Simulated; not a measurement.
Results of a calculation; reference values are marked as such.
Valence configurations of Th2+ (all share [Rn]). Code: a radial shooting solver on a logarithmic mesh with Libxc functionals. Model: Dirac Kohn-Sham, PBE, spin-unpolarised, spherical densities, finite nucleus; open shells are shared between the two j in proportion to 2j + 1; Fermi nuclear charge, rms radius 5.7848 fm. Energies are relative to 5f1 6d1; eigenvalues in eV.

valence          E (eV)  e(5f5/2)  e(5f7/2)  e(6d3/2)  e(6d5/2)  e(7p1/2)
5f1 6d1           0.000   -13.906   -13.307   -14.072   -13.475         -
5f2               0.885   -11.401   -10.874         -         -         -
5f0.5 6d1.5       0.131   -15.332   -14.696   -14.663   -14.028         -
6d2               0.700         -         -   -15.268   -14.593         -
5f1 7s1          -0.453   -15.331   -14.717         -         -         -
6d1 7s1           0.728         -         -   -16.327   -15.617         -
6d1 7p1           5.526         -         -   -17.205   -16.469   -12.488
5f0.5 6d1 7p0.5   2.269   -16.648   -16.001   -15.620   -14.955   -11.601
7s2               1.001         -         -         -         -         -
5f1 7p1           4.063   -16.470   -15.849         -         -   -12.008

NIST lists [Rn] 5f1 6d1 as the ground configuration; this level of theory puts 5f1 7s1 lower, by 0.453 eV. The energies are those of spherical spin-averaged densities, not of single terms.

Run times: 10 timed runs behind this needed 0.17 to 0.22 s of wall time each (median 0.21 s), on one thread (processor not recorded).
